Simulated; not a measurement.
Relaxation of [SiH2]+ (start shape: bent 90). Method: frozen-core CCSD(T)/def2-TZVP, unrestricted as run.

Input:
```yaml
crystal:
  periodic: [false, false, false]
  atoms:
    - { symbol: Si, position_ang: [0.0, 0.0, -0.6728] }
    - { symbol: H, position_ang: [1.0092, 0.0, 0.3364] }
    - { symbol: H, position_ang: [-1.0092, 0.0, 0.3364] }
basis:
  gaussian: { orbitals: def2-TZVP }
correlation:
  method: ccsd_t
scf:
  omitted_lower_state_checks: [cluster_reference, increment]
total_charge: 1
magnetization:
  spin_polarized: true
  initial_magnetization: 1
relax:
  f_tol: 0.004
  max_steps: 150
  escape_saddle: false
```

Output:

```
[...]
these checks for a lower state are left out or cut short: starts, cluster_reference, orbital_swaps, neighbouring_geometries, increment
integrals: 0.02 GiB planned
344 factors; integrals over basis functions are off by at most 3.1e-4 eV
mean field: 0.07 GiB planned
mean field -7884.12765301 eV, -289.7363471946 hartree, gradient 1.1e-6 eV, S^2 0.756159; 0 other end points of the search recorded, 0 dependent functions left out
5 core orbitals not correlated
reference -7884.12765301 eV, -289.7363471946 hartree; 3, 2 occupied and 41, 42 virtual orbitals, 344 factors
densities: 0.12 GiB planned
second order -1.90312412 eV of doubles, -0.00000000 eV of singles
coupled cluster: 0.10 GiB planned
cycle   1  -2.29770906 eV  change   -3.9e-1 eV  update   5.0e-2  0.01 s
cycle   2  -2.47474836 eV  change   -1.8e-1 eV  update   2.1e-2  0.01 s
cycle   3  -2.48243765 eV  change   -7.7e-3 eV  update   6.4e-3  0.01 s
cycle   4  -2.48369118 eV  change   -1.3e-3 eV  update   1.9e-3  0.01 s
cycle   5  -2.48367016 eV  change    2.1e-5 eV  update   7.6e-4  0.01 s
cycle   6  -2.48375093 eV  change   -8.1e-5 eV  update   2.5e-4  0.01 s
cycle   7  -2.48385302 eV  change   -1.0e-4 eV  update   7.5e-5  0.01 s
cycle   8  -2.48383716 eV  change    1.6e-5 eV  update   2.5e-5  0.01 s
cycle   9  -2.48383000 eV  change    7.2e-6 eV  update   9.3e-6  0.01 s
cycle  10  -2.48383363 eV  change   -3.6e-6 eV  update   3.0e-6  0.01 s
cycle  11  -2.48383407 eV  change   -4.4e-7 eV  update   9.5e-7  0.01 s
perturbative tasks: 0 of 224
perturbative tasks: 32 of 224
perturbative tasks: 64 of 224
perturbative tasks: 96 of 224
perturbative tasks: 128 of 224
perturbative tasks: 160 of 224
perturbative tasks: 192 of 224
perturbative correction -0.05091052 eV, -0.0018709272 hartree
the calculation of the forces begins
mean field evaluation 32: about -7884.1278 eV, gradient 1.8e-2 eV
relax step   3: F+E_penalty+E_count = -7886.66239761 eV  Δ(F+E_penalty+E_count) = -6.931e-2 eV  max|allowed force component| = 1.596e-1 eV/Å  Δτ_max = 0.0954 Å  (30 SCF iters, accepted)
these checks for a lower state are left out or cut short: starts, cluster_reference, orbital_swaps, neighbouring_geometries, increment
integrals: 0.02 GiB planned
344 factors; integrals over basis functions are off by at most 3.1e-4 eV
mean field: 0.07 GiB planned
mean field -7884.13133934 eV, -289.7364826644 hartree, gradient 2.7e-6 eV, S^2 0.755986; 0 other end points of the search recorded, 0 dependent functions left out
5 core orbitals not correlated
reference -7884.13133934 eV, -289.7364826644 hartree; 3, 2 occupied and 41, 42 virtual orbitals, 344 factors
densities: 0.12 GiB planned
second order -1.90196431 eV of doubles, -0.00000000 eV of singles
coupled cluster: 0.10 GiB planned
cycle   1  -2.29616234 eV  change   -3.9e-1 eV  update   5.0e-2  0.01 s
cycle   2  -2.47245127 eV  change   -1.8e-1 eV  update   2.1e-2  0.01 s
cycle   3  -2.48003343 eV  change   -7.6e-3 eV  update   6.3e-3  0.01 s
cycle   4  -2.48126513 eV  change   -1.2e-3 eV  update   1.9e-3  0.01 s
cycle   5  -2.48124287 eV  change    2.2e-5 eV  update   7.5e-4  0.01 s
cycle   6  -2.48132160 eV  change   -7.9e-5 eV  update   2.5e-4  0.01 s
cycle   7  -2.48142165 eV  change   -1.0e-4 eV  update   7.3e-5  0.01 s
cycle   8  -2.48140613 eV  change    1.6e-5 eV  update   2.4e-5  0.01 s
cycle   9  -2.48139910 eV  change    7.0e-6 eV  update   9.3e-6  0.01 s
cycle  10  -2.48140266 eV  change   -3.6e-6 eV  update   3.0e-6  0.01 s
cycle  11  -2.48140314 eV  change   -4.7e-7 eV  update   9.4e-7  0.01 s
perturbative tasks: 0 of 224
perturbative tasks: 32 of 224
perturbative tasks: 64 of 224
perturbative tasks: 96 of 224
perturbative tasks: 128 of 224
perturbative tasks: 160 of 224
perturbative tasks: 192 of 224
perturbative correction -0.05059957 eV, -0.0018594999 hartree
the calculation of the forces begins
relax step   4: F+E_penalty+E_count = -7886.66334204 eV  Δ(F+E_penalty+E_count) = -9.444e-4 eV  max|allowed force component| = 3.749e-2 eV/Å  Δτ_max = 0.0069 Å  (31 SCF iters, accepted)
these checks for a lower state are left out or cut short: starts, cluster_reference, orbital_swaps, neighbouring_geometries, increment
integrals: 0.02 GiB planned
344 factors; integrals over basis functions are off by at most 3.1e-4 eV
mean field: 0.07 GiB planned
mean field -7884.13251137 eV, -289.7365257360 hartree, gradient 1.7e-6 eV, S^2 0.755934; 0 other end points of the search recorded, 0 dependent functions left out
5 core orbitals not correlated
reference -7884.13251137 eV, -289.7365257360 hartree; 3, 2 occupied and 41, 42 virtual orbitals, 344 factors
densities: 0.12 GiB planned
second order -1.90148079 eV of doubles, -0.00000000 eV of singles
coupled cluster: 0.10 GiB planned
cycle   1  -2.29551473 eV  change   -3.9e-1 eV  update   5.0e-2  0.01 s
cycle   2  -2.47151235 eV  change   -1.8e-1 eV  update   2.1e-2  0.01 s
cycle   3  -2.47905413 eV  change   -7.5e-3 eV  update   6.3e-3  0.01 s
cycle   4  -2.48027825 eV  change   -1.2e-3 eV  update   1.9e-3  0.01 s
cycle   5  -2.48025558 eV  change    2.3e-5 eV  update   7.4e-4  0.01 s
cycle   6  -2.48033411 eV  change   -7.9e-5 eV  update   2.4e-4  0.01 s
cycle   7  -2.48043351 eV  change   -9.9e-5 eV  update   7.3e-5  0.01 s
cycle   8  -2.48041793 eV  change    1.6e-5 eV  update   2.4e-5  0.01 s
cycle   9  -2.48041090 eV  change    7.0e-6 eV  update   9.2e-6  0.01 s
cycle  10  -2.48041453 eV  change   -3.6e-6 eV  update   3.0e-6  0.01 s
cycle  11  -2.48041492 eV  change   -3.9e-7 eV  update   9.3e-7  0.01 s
perturbative tasks: 0 of 224
perturbative tasks: 32 of 224
perturbative tasks: 64 of 224
perturbative tasks: 96 of 224
perturbative tasks: 128 of 224
perturbative tasks: 160 of 224
perturbative tasks: 192 of 224
perturbative correction -0.05048007 eV, -0.0018551083 hartree
the calculation of the forces begins
relax step   5: F+E_penalty+E_count = -7886.66340637 eV  Δ(F+E_penalty+E_count) = -6.433e-5 eV  max|allowed force component| = 6.157e-4 eV/Å  Δτ_max = 0.0013 Å  (25 SCF iters, accepted)
these checks for a lower state are left out or cut short: cluster_reference, increment
integrals: 0.02 GiB planned
344 factors; integrals over basis functions are off by at most 3.1e-4 eV
mean field: 0.07 GiB planned
mean field evaluation 64: about -7884.1325 eV, gradient 6.6e-7 eV
mean field -7884.13251137 eV, -289.7365257360 hartree, gradient 1.7e-6 eV, S^2 0.755934; 1 other end points of the search recorded, 0 dependent functions left out
5 core orbitals not correlated
reference -7884.13251137 eV, -289.7365257360 hartree; 3, 2 occupied and 41, 42 virtual orbitals, 344 factors
densities: 0.12 GiB planned
second order -1.90148079 eV of doubles, -0.00000000 eV of singles
coupled cluster: 0.10 GiB planned
cycle   1  -2.29551473 eV  change   -3.9e-1 eV  update   5.0e-2  0.01 s
cycle   2  -2.47151235 eV  change   -1.8e-1 eV  update   2.1e-2  0.01 s
cycle   3  -2.47905413 eV  change   -7.5e-3 eV  update   6.3e-3  0.01 s
cycle   4  -2.48027825 eV  change   -1.2e-3 eV  update   1.9e-3  0.01 s
cycle   5  -2.48025558 eV  change    2.3e-5 eV  update   7.4e-4  0.01 s
cycle   6  -2.48033411 eV  change   -7.9e-5 eV  update   2.4e-4  0.01 s
cycle   7  -2.48043351 eV  change   -9.9e-5 eV  update   7.3e-5  0.01 s
cycle   8  -2.48041793 eV  change    1.6e-5 eV  update   2.4e-5  0.01 s
cycle   9  -2.48041090 eV  change    7.0e-6 eV  update   9.2e-6  0.01 s
cycle  10  -2.48041453 eV  change   -3.6e-6 eV  update   3.0e-6  0.01 s
cycle  11  -2.48041492 eV  change   -3.9e-7 eV  update   9.3e-7  0.01 s
perturbative tasks: 0 of 224
perturbative tasks: 32 of 224
perturbative tasks: 64 of 224
perturbative tasks: 96 of 224
perturbative tasks: 128 of 224
perturbative tasks: 160 of 224
perturbative tasks: 192 of 224
perturbative correction -0.05048007 eV, -0.0018551083 hartree
the calculation of the forces begins
Total energy: -7886.66340637 eV, -289.8295344115 hartree
Atom 0 at     0.000000    -0.000000    -0.494452 Å, force    -0.000000     0.000000    -0.000008 eV/Å
Atom 1 at     1.285793     0.000000     0.247226 Å, force    -0.000616     0.000000     0.000004 eV/Å
Atom 2 at    -1.285793    -0.000000     0.247226 Å, force     0.000616    -0.000000     0.000004 eV/Å
Dipole moment:    -0.000000    -0.000000     0.000621 e Å
Checks for a lower state left out: cluster_reference, increment
```

Vibrations at the relaxed geometry, end of the output:

```
cycle   8  -2.48018826 eV  change    1.6e-5 eV  update   2.4e-5  0.01 s
cycle   9  -2.48018138 eV  change    6.9e-6 eV  update   9.2e-6  0.01 s
cycle  10  -2.48018491 eV  change   -3.5e-6 eV  update   3.0e-6  0.01 s
cycle  11  -2.48018537 eV  change   -4.6e-7 eV  update   9.3e-7  0.01 s
perturbative tasks: 0 of 224
perturbative tasks: 32 of 224
perturbative tasks: 64 of 224
perturbative tasks: 96 of 224
perturbative tasks: 128 of 224
perturbative tasks: 160 of 224
perturbative tasks: 192 of 224
perturbative correction -0.05045109 eV, -0.0018540433 hartree
the calculation of the forces begins
Total energy: -7886.66340470 eV, -289.8295343503 hartree
Atom 0 at     0.000000     0.000000    -0.494452 Å, force    -0.000000     0.000000     0.000002 eV/Å
Atom 1 at     1.285793     0.000000     0.247226 Å, force    -0.000625    -0.000000    -0.000001 eV/Å
Atom 2 at    -1.285793     0.000000     0.247226 Å, force     0.000625    -0.000000    -0.000001 eV/Å
Dipole moment:    -0.000000     0.000000     0.000621 e Å
Vibrations: 908.78 2188.88 2267.12 cm⁻¹, zero-point energy 0.332574 eV
Checks for a lower state left out: cluster_reference, increment
```

Outcome: the intended bonds are there, in a shape that is bent, 120°; minimum. <S²> of the reference = 0.76. Bonds are judged by distance (1.2 times the sum of covalent radii, 1.32 for bridging hydrogen, 1.5 where pieces are held stiffly; atoms across a flat four-ring of two O, N, S or halogen bridges, and doubly bridged s-block atoms, are not joined).
